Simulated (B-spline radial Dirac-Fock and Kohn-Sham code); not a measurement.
**Magnetic form factor of the 4d shell of Mt⁶⁶⁺**

System: Mt⁶⁶⁺, 1s2 2s2 2p6 3s2 3p6 3d10 4s2 4p6 4d7 (predicted ground configuration).

Input of the calculation (task.json; shells as n, l, electrons):

```json
{"items": [{
  "Z": 109,
  "q": 66,
  "cfg": [[1, 0, 2], [2, 0, 2], [2, 1, 6], [3, 0, 2], [3, 1, 6], [3, 2, 10], [4, 0, 2], [4, 1, 6], [4, 2, 7]],
  "A": 277,
  "rrms": 6.0196,
  "do": ["scatter"],
  "s": [0.0, 0.05, 0.1, 0.15, 0.2, 0.25, 0.3, 0.35, 0.4, 0.45, 0.5, 0.6, 0.7, 0.8, 0.9, 1.0, 1.1, 1.2, 1.4, 1.6, 1.8, 2.0, 2.5, 3.0, 3.5, 4.0, 5.0, 6.0],
  "pz": [0, 0.1, 0.14, 0.21, 0.3, 0.43, 0.63, 0.9, 1.3, 1.9, 2.7, 3.9, 5.6, 8.2, 12.0, 17.0, 24.0, 35.0, 51.0, 74.0, 110.0],
  "hv_scatter": [1000, 5000, 8047.8, 20000, 100000, 200000, 500000, 1000000]
}]}
```

Launch: `python xray_run.py task.json out`

The computed values come from a B-spline atomic structure program: Dirac-Fock densities. ⟨j_K⟩ is the integral of the 4d radial density with the spherical Bessel function j_K(4πsr), s = sin θ/λ.

| s (Å⁻¹) | ⟨j0⟩ | ⟨j2⟩ | ⟨j4⟩ |
| --- | --- | --- | --- |
| 0 | 1.0000 | 0.0000 | 0.0000 |
| 0.05 | 0.9987 | 0.0005 | 0.0000 |
| 0.1 | 0.9949 | 0.0020 | 0.0000 |
| 0.15 | 0.9885 | 0.0046 | 0.0000 |
| 0.2 | 0.9797 | 0.0081 | 0.0000 |
| 0.25 | 0.9684 | 0.0125 | 0.0001 |
| 0.3 | 0.9548 | 0.0179 | 0.0001 |
| 0.35 | 0.9390 | 0.0241 | 0.0002 |
| 0.4 | 0.9210 | 0.0311 | 0.0004 |
| 0.45 | 0.9009 | 0.0389 | 0.0006 |
| 0.5 | 0.8789 | 0.0473 | 0.0009 |
| 0.6 | 0.8298 | 0.0657 | 0.0017 |
| 0.7 | 0.7749 | 0.0858 | 0.0031 |
| 0.8 | 0.7154 | 0.1068 | 0.0050 |
| 0.9 | 0.6528 | 0.1280 | 0.0077 |
| 1 | 0.5884 | 0.1487 | 0.0112 |
| 1.1 | 0.5235 | 0.1683 | 0.0155 |
| 1.2 | 0.4595 | 0.1861 | 0.0207 |
| 1.4 | 0.3382 | 0.2145 | 0.0336 |
| 1.6 | 0.2319 | 0.2312 | 0.0492 |

Radial moments of the shell: ⟨r²⟩ = 0.06947, ⟨r⁴⟩ = 0.007053, ⟨r⁶⟩ = 0.0009344 in powers of bohr.
